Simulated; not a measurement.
Values are calculated unless marked as measured or tabulated.
Md4+, configuration [Xe] 4f14 5d10 5f11 6s1 6p6 6f1 (not the ground configuration). Code: a radial shooting solver on a logarithmic mesh with Libxc functionals. Model: Dirac Kohn-Sham, LDA (Slater exchange, Perdew-Wang correlation), spin-unpolarised, spherical densities, finite nucleus; open shells fill j = l - 1/2 first; Fermi nuclear charge, rms radius 5.89 fm (estimated from 0.836 A^(1/3) + 0.57 fm).

Normalised radial functions P(r) = r R(r) (large component), r in bohr:

r	6p3/2	5f5/2
0.0005824	0.0007	0.0000
0.0009412	0.0017	0.0000
0.001509	0.0039	0.0000
0.002439	0.0092	0.0000
0.003941	0.0207	0.0000
0.006318	0.0438	0.0001
0.01021	0.0865	0.0003
0.0165	0.1476	0.0018
0.02667	0.1904	0.0086
0.04275	0.1185	0.0363
0.06909	-0.1272	0.1312
0.1117	-0.2427	0.3521
0.179	0.1628	0.5844
0.2893	0.2681	0.3550
0.4675	-0.4562	-0.5271
0.7555	-0.0471	-1.1037
1.211	0.9219	-0.8017
1.958	0.6685	-0.2807
3.163	0.1200	-0.0392
5.072	0.0039	-0.0013
8.196	0.0000	0.0000

6p3/2: eigenvalue -71.462 eV, 4 radial nodes at r = 0.0554, 0.155, 0.349, 0.770 bohr, <r> = 1.52 bohr, 90 % of the charge inside 2.16 bohr. 5f5/2: eigenvalue -62.466 eV, 1 radial node at r = 0.360 bohr, <r> = 0.971 bohr, 90 % of the charge inside 1.51 bohr.

Run time: the run behind this took 0.23 s of wall time on one thread (processor not recorded).
